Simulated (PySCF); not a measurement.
PySCF job for FH6NOSi2, SMILES N[SiH2]O[SiH2]F, PBE/def2-TZVP. The structure is a stationary point at PBE0-D3(BJ)/def2-SVP. The structure was generated by enumeration, and PubChem lists no compound with its InChIKey, so it may never have been made. The values are those of a single conformer.

```python
import numpy as np
from pyscf import gto, scf, dft, lo
from pyscf.data import radii
from pyscf.prop.polarizability import rks as pol

mol = gto.M(
    atom='''
    Si    1.29412159   -0.77108394    0.73884674
    F     2.58522207    0.09821822    0.28658867
    O    -0.00505694   -0.33109561   -0.15068421
    Si   -1.19379463    0.81666543   -0.42235038
    N    -2.71806717    0.15636302   -0.83540799
    H     1.06720113   -0.48741829    2.18146924
    H     1.59900103   -2.19826460    0.47473116
    H    -0.73697926    1.65584176   -1.56113513
    H    -1.35621642    1.59254603    0.84038772
    H    -2.87867166   -0.23764663   -1.75524917
    H    -3.29898518   -0.29293929   -0.13712125
    ''',
    basis='def2-TZVP',
    charge=0,
    spin=0,
    max_memory=1600,
    verbose=4,
)
mf = dft.RKS(mol, xc='pbe').density_fit(auxbasis='def2-universal-jkfit')
mf.grids.level = 3
mf.conv_tol = 1e-10
mf.max_cycle = 100
mf.kernel()
mf.analyze()

# [left out here: the lines that compute and print the populations, bond orders and multipoles]
```

Output:

```
PySCF version 2.14.0

[INPUT] verbose = 4
[INPUT] num. atoms = 11
[INPUT] num. electrons = 58
[INPUT] charge = 0
[INPUT] spin (= nelec alpha-beta = 2S) = 0
[INPUT] symmetry False subgroup None
[INPUT] Mole.unit = angstrom
[INPUT] Symbol           X                Y                Z      unit          X                Y                Z       unit  Magmom
[INPUT]  1 Si     1.294121590000  -0.771083940000   0.738846740000 AA    2.445535376987  -1.457137465651   1.396217986628 Bohr   0.0
[INPUT]  2 F      2.585222070000   0.098218220000   0.286588670000 AA    4.885361683481   0.185605536242   0.541574096703 Bohr   0.0
[INPUT]  3 O     -0.005056940000  -0.331095610000  -0.150684210000 AA   -0.009556231628  -0.625680023946  -0.284751888196 Bohr   0.0
[INPUT]  4 Si    -1.193794630000   0.816665430000  -0.422350380000 AA   -2.255944899676   1.543273998100  -0.798126546806 Bohr   0.0
[INPUT]  5 N     -2.718067170000   0.156363020000  -0.835407990000 AA   -5.136402539472   0.295483283810  -1.578692303373 Bohr   0.0
[INPUT]  6 H      1.067201130000  -0.487418290000   2.181469240000 AA    2.016717855526  -0.921087076204   4.122379412763 Bohr   0.0
[INPUT]  7 H      1.599001030000  -2.198264600000   0.474731160000 AA    3.021674019597  -4.154118043327   0.897111875197 Bohr   0.0
[INPUT]  8 H     -0.736979260000   1.655841760000  -1.561135130000 AA   -1.392688960885   3.129087432018  -2.950117839137 Bohr   0.0
[INPUT]  9 H     -1.356216420000   1.592546030000   0.840387720000 AA   -2.562877599438   3.009475837463   1.588102629248 Bohr   0.0
[INPUT] 10 H     -2.878671660000  -0.237646630000  -1.755249170000 AA   -5.439901039947  -0.449087045126  -3.316940211670 Bohr   0.0
[INPUT] 11 H     -3.298985180000  -0.292939290000  -0.137121250000 AA   -6.234178479199  -0.553575029225  -0.259121608358 Bohr   0.0

nuclear repulsion = 303.309700250877
number of shells = 83
number of NR pGTOs = 312
number of NR cGTOs = 203
basis = def2-TZVP
ecp = {}


[settings echo left out]
init E= -812.348569759072
  HOMO = -0.324814549078886  LUMO = -0.0511390900791314  gap/eV = 7.44709
cycle= 1 E= -811.951430185844  delta_E= 0.397  |g|= 1.13  |ddm|= 2.55
  HOMO = -0.10859555536881  LUMO = 0.0157924059124127  gap/eV = 3.38477
cycle= 2 E= -810.932340673947  delta_E= 1.02  |g|= 2.52  |ddm|= 2.24
  HOMO = -0.238528083985788  LUMO = -0.0187596045389213  gap/eV = 5.98020
cycle= 3 E= -812.154674651057  delta_E= -1.22  |g|= 0.278  |ddm|= 1.83
  HOMO = -0.257106162324532  LUMO = -0.0155832769038555  gap/eV = 6.57217
cycle= 4 E= -812.164199167313  delta_E= -0.00952  |g|= 0.201  |ddm|= 0.269
  HOMO = -0.238549250615876  LUMO = -0.0135140169937422  gap/eV = 6.12352
cycle= 5 E= -812.17134391058  delta_E= -0.00714  |g|= 0.0327  |ddm|= 0.115
  HOMO = -0.240309022231938  LUMO = -0.0140937090340129  gap/eV = 6.15563
cycle= 6 E= -812.171549558493  delta_E= -0.000206  |g|= 0.0108  |ddm|= 0.0262
  HOMO = -0.241380857140696  LUMO = -0.0141773836471582  gap/eV = 6.18252
cycle= 7 E= -812.17156785508  delta_E= -1.83e-05  |g|= 0.00382  |ddm|= 0.00727
  HOMO = -0.241001235557277  LUMO = -0.0140664613836723  gap/eV = 6.17521
cycle= 8 E= -812.171570486166  delta_E= -2.63e-06  |g|= 0.000692  |ddm|= 0.00244
  HOMO = -0.24104546176175  LUMO = -0.0141051987179417  gap/eV = 6.17536
cycle= 9 E= -812.171570601981  delta_E= -1.16e-07  |g|= 0.000138  |ddm|= 0.000688
  HOMO = -0.241043256932673  LUMO = -0.0141071552219623  gap/eV = 6.17525
cycle= 10 E= -812.17157060672  delta_E= -4.74e-09  |g|= 3.88e-05  |ddm|= 0.000159
  HOMO = -0.2410478941379  LUMO = -0.0141071894031162  gap/eV = 6.17537
cycle= 11 E= -812.171570607129  delta_E= -4.09e-10  |g|= 1.1e-05  |ddm|= 4.73e-05
  HOMO = -0.241047193889491  LUMO = -0.0141070251657263  gap/eV = 6.17536
cycle= 12 E= -812.171570607156  delta_E= -2.75e-11  |g|= 1.84e-06  |ddm|= 9.54e-06
  HOMO = -0.241046751972882  LUMO = -0.0141068981515434  gap/eV = 6.17535
Extra cycle  E= -812.171570607152  delta_E= 3.87e-12  |g|= 3.27e-06  |ddm|= 3.6e-06
converged SCF energy = -812.171570607152
**** SCF Summaries ****
Total Energy =                        -812.171570607152148
Nuclear Repulsion Energy =             303.309700250876745
One-electron Energy =                -1728.405156991033664
Two-electron Energy =                  612.923886133004657
Two-electron Coulomb Energy =          682.572888046084813
DFT Exchange-Correlation Energy =      -69.649001913080198
HOMO-LUMO gap [eV] =                     6.175347965654828
**** MO energy ****
MO #1   energy= -65.4480528857127  occ= 2
MO #2   energy= -65.4271481750163  occ= 2
MO #3   energy= -24.2408105093658  occ= 2
MO #4   energy= -18.7568950333535  occ= 2
MO #5   energy= -13.9757096672466  occ= 2
MO #6   energy= -5.08844564912867  occ= 2
MO #7   energy= -5.06956998529918  occ= 2
MO #8   energy= -3.50067276218494  occ= 2
MO #9   energy= -3.49873608144     occ= 2
MO #10  energy= -3.49672531731505  occ= 2
MO #11  energy= -3.48099363994778  occ= 2
MO #12  energy= -3.47936687445796  occ= 2
[...]
pop of  0 Si 4f-2         0.00015
pop of  0 Si 4f-1         0.00027
pop of  0 Si 4f+0         0.00086
pop of  0 Si 4f+1         0.00058
pop of  0 Si 4f+2         0.00022
pop of  0 Si 4f+3         0.00096
pop of  1 F 1s            1.99995
pop of  1 F 2s            1.84917
pop of  1 F 3s            0.00224
pop of  1 F 4s            0.00049
pop of  1 F 5s            0.00006
pop of  1 F 2px           1.82953
pop of  1 F 2py           1.88017
pop of  1 F 2pz           1.90910
pop of  1 F 3px           0.00097
pop of  1 F 3py           0.00193
pop of  1 F 3pz           0.00201
pop of  1 F 4px           0.00082
pop of  1 F 4py           0.00040
pop of  1 F 4pz           0.00019
pop of  1 F 3dxy          0.00282
pop of  1 F 3dyz          0.00082
pop of  1 F 3dz^2         0.00108
pop of  1 F 3dxz          0.00161
pop of  1 F 3dx2-y2       0.00184
pop of  1 F 4dxy          0.00053
pop of  1 F 4dyz          0.00015
pop of  1 F 4dz^2         0.00020
pop of  1 F 4dxz          0.00029
pop of  1 F 4dx2-y2       0.00031
pop of  1 F 4f-3          0.00009
pop of  1 F 4f-2          0.00005
pop of  1 F 4f-1          0.00002
pop of  1 F 4f+0          0.00003
pop of  1 F 4f+1          0.00004
pop of  1 F 4f+2          0.00002
pop of  1 F 4f+3          0.00005
pop of  2 O 1s            1.99993
pop of  2 O 2s            1.62826
pop of  2 O 3s            0.00274
pop of  2 O 4s            0.00117
pop of  2 O 5s            0.00019
pop of  2 O 2px           1.64289
pop of  2 O 2py           1.72738
pop of  2 O 2pz           1.77823
pop of  2 O 3px           0.00244
pop of  2 O 3py           0.00376
pop of  2 O 3pz           0.00521
pop of  2 O 4px           0.00240
pop of  2 O 4py           0.00125
pop of  2 O 4pz           0.00088
pop of  2 O 3dxy          0.00187
pop of  2 O 3dyz          0.00093
pop of  2 O 3dz^2         0.00120
pop of  2 O 3dxz          0.00188
pop of  2 O 3dx2-y2       0.00102
pop of  2 O 4dxy          0.00031
pop of  2 O 4dyz          0.00014
pop of  2 O 4dz^2         0.00021
pop of  2 O 4dxz          0.00033
pop of  2 O 4dx2-y2       0.00019
pop of  2 O 4f-3          0.00036
pop of  2 O 4f-2          0.00033
pop of  2 O 4f-1          0.00009
pop of  2 O 4f+0          0.00016
pop of  2 O 4f+1          0.00028
pop of  2 O 4f+2          0.00021
pop of  2 O 4f+3          0.00033
pop of  3 Si 1s           1.99998
pop of  3 Si 2s           1.99956
pop of  3 Si 3s           0.97780
pop of  3 Si 4s           0.00442
pop of  3 Si 5s           0.00040
pop of  3 Si 2px          1.99979
pop of  3 Si 2py          1.99979
pop of  3 Si 2pz          1.99980
pop of  3 Si 3px          0.54809
pop of  3 Si 3py          0.63909
pop of  3 Si 3pz          0.83352
pop of  3 Si 4px          0.00859
pop of  3 Si 4py          0.01028
pop of  3 Si 4pz          0.00961
pop of  3 Si 5px          0.00228
pop of  3 Si 5py          0.00133
pop of  3 Si 5pz          0.00063
pop of  3 Si 6px          0.00025
pop of  3 Si 6py          0.00015
pop of  3 Si 6pz          0.00009
pop of  3 Si 3dxy         0.01321
pop of  3 Si 3dyz         0.01279
pop of  3 Si 3dz^2        0.00604
pop of  3 Si 3dxz         0.00729
pop of  3 Si 3dx2-y2      0.01469
pop of  3 Si 4dxy         0.00206
pop of  3 Si 4dyz         0.00264
pop of  3 Si 4dz^2        0.00177
pop of  3 Si 4dxz         0.00160
pop of  3 Si 4dx2-y2      0.00201
pop of  3 Si 4f-3         0.00069
pop of  3 Si 4f-2         0.00040
pop of  3 Si 4f-1         0.00076
pop of  3 Si 4f+0         0.00013
pop of  3 Si 4f+1         0.00018
pop of  3 Si 4f+2         0.00041
pop of  3 Si 4f+3         0.00070
pop of  4 N 1s            1.99989
pop of  4 N 2s            1.32809
pop of  4 N 3s            0.00189
pop of  4 N 4s            0.00223
pop of  4 N 5s            0.00015
pop of  4 N 2px           1.46461
pop of  4 N 2py           1.62455
pop of  4 N 2pz           1.25031
pop of  4 N 3px           0.00877
pop of  4 N 3py           0.01596
pop of  4 N 3pz           0.00175
pop of  4 N 4px           0.00111
pop of  4 N 4py           0.00079
pop of  4 N 4pz           0.00058
pop of  4 N 3dxy          0.00220
pop of  4 N 3dyz          0.00141
pop of  4 N 3dz^2         0.00100
pop of  4 N 3dxz          0.00039
pop of  4 N 3dx2-y2       0.00132
pop of  4 N 4dxy          0.00029
pop of  4 N 4dyz          0.00008
pop of  4 N 4dz^2         0.00008
pop of  4 N 4dxz          0.00026
pop of  4 N 4dx2-y2       0.00022
pop of  4 N 4f-3          0.00042
pop of  4 N 4f-2          0.00039
pop of  4 N 4f-1          0.00047
pop of  4 N 4f+0          0.00023
pop of  4 N 4f+1          0.00024
pop of  4 N 4f+2          0.00013
pop of  4 N 4f+3          0.00035
pop of  5 H 1s            1.11572
pop of  5 H 2s            0.00388
pop of  5 H 3s            0.00141
pop of  5 H 2px           0.00044
pop of  5 H 2py           0.00041
pop of  5 H 2pz           0.00429
pop of  6 H 1s            1.10486
pop of  6 H 2s            0.00407
pop of  6 H 3s            0.00117
pop of  6 H 2px           0.00053
pop of  6 H 2py           0.00426
pop of  6 H 2pz           0.00035
pop of  7 H 1s            1.09981
pop of  7 H 2s            0.00345
pop of  7 H 3s            0.00089
pop of  7 H 2px           0.00068
pop of  7 H 2py           0.00120
pop of  7 H 2pz           0.00257
pop of  8 H 1s            1.10843
pop of  8 H 2s            0.00322
pop of  8 H 3s            0.00106
pop of  8 H 2px           0.00024
pop of  8 H 2py           0.00102
pop of  8 H 2pz           0.00309
pop of  9 H 1s            0.74668
pop of  9 H 2s            0.00514
pop of  9 H 3s            0.00407
pop of  9 H 2px           0.00063
pop of  9 H 2py           0.00112
pop of  9 H 2pz           0.00050
pop of  10 H 1s           0.74771
pop of  10 H 2s           0.00511
pop of  10 H 3s           0.00407
pop of  10 H 2px          0.00079
pop of  10 H 2py          0.00114
pop of  10 H 2pz          0.00032
 [note: PySCF takes these on meta-Lowdin orbitals]
 ** Mulliken atomic charges  **
charge of    0Si =      1.09092
charge of    1F =     -0.48697
charge of    2O =     -0.80657
charge of    3Si =      0.89713
charge of    4N =     -0.71018
charge of    5H =     -0.12614
charge of    6H =     -0.11523
charge of    7H =     -0.10860
charge of    8H =     -0.11706
charge of    9H =      0.24184
charge of   10H =      0.24086
Dipole moment(X, Y, Z, Debye): -2.24820, -1.25459,  0.03993
Mulliken charges [ 0.498  -0.2919 -0.2815  0.3631 -0.5701 -0.0541 -0.0456 -0.0369 -0.0442
  0.2324  0.2307] spin [0. 0. 0. 0. 0. 0. 0. 0. 0. 0. 0.]
lowdin charges [ 0.028   0.0035  0.02    0.0473 -0.2482 -0.0492 -0.0464 -0.0349 -0.037
  0.1589  0.1581] spin [0. 0. 0. 0. 0. 0. 0. 0. 0. 0. 0.]
meta_lowdin charges [ 1.0909 -0.487  -0.8066  0.8971 -0.7102 -0.1261 -0.1152 -0.1086 -0.1171
  0.2418  0.2409] spin [0. 0. 0. 0. 0. 0. 0. 0. 0. 0. 0.]
IAO charges [ 1.2341 -0.5235 -0.8605  1.0476 -0.8375 -0.1649 -0.153  -0.1415 -0.1498
  0.2749  0.2739] spin [0. 0. 0. 0. 0. 0. 0. 0. 0. 0. 0.]
bond order Si1-F2: Mayer 1.142, Wiberg (Lowdin) 1.746
bond order Si1-O3: Mayer 1.243, Wiberg (Lowdin) 1.669
bond order Si1-Si4: Mayer 0.071, Wiberg (Lowdin) 0.203
bond order O3-Si4: Mayer 1.080, Wiberg (Lowdin) 1.517
bond order Si4-N5: Mayer 1.277, Wiberg (Lowdin) 1.616
bond order Si1-H6: Mayer 0.918, Wiberg (Lowdin) 0.941
bond order Si1-H7: Mayer 0.928, Wiberg (Lowdin) 0.945
bond order Si4-H8: Mayer 0.939, Wiberg (Lowdin) 0.926
bond order Si4-H9: Mayer 0.935, Wiberg (Lowdin) 0.922
bond order Si4-H10: Mayer 0.025, Wiberg (Lowdin) 0.103
bond order N5-H10: Mayer 0.916, Wiberg (Lowdin) 0.951
bond order Si4-H11: Mayer 0.025, Wiberg (Lowdin) 0.102
bond order N5-H11: Mayer 0.916, Wiberg (Lowdin) 0.952
dipole / D [-2.2482 -1.2546  0.0399] traceless quadrupole (Buckingham) / D A [[-0.701   3.2813  2.0493]
 [ 3.2813 -1.6841  0.2776]
 [ 2.0493  0.2776  2.385 ]]
ESP charges [ 0.5102 -0.247  -0.3854  0.6861 -1.0461 -0.0806 -0.0646 -0.0906 -0.1053
  0.4114  0.4118]
Isotropic polarizability 61.5073093163
Polarizability anisotropy 9.21400616446
 [note: PySCF takes this from the diagonal elements only, so it depends on the axes; the off-diagonal elements here (xy -3.78, xz 5.40, yz -1.44 bohr^3) make the true, rotation-invariant anisotropy larger]
```

The calculation finished and met its thresholds.
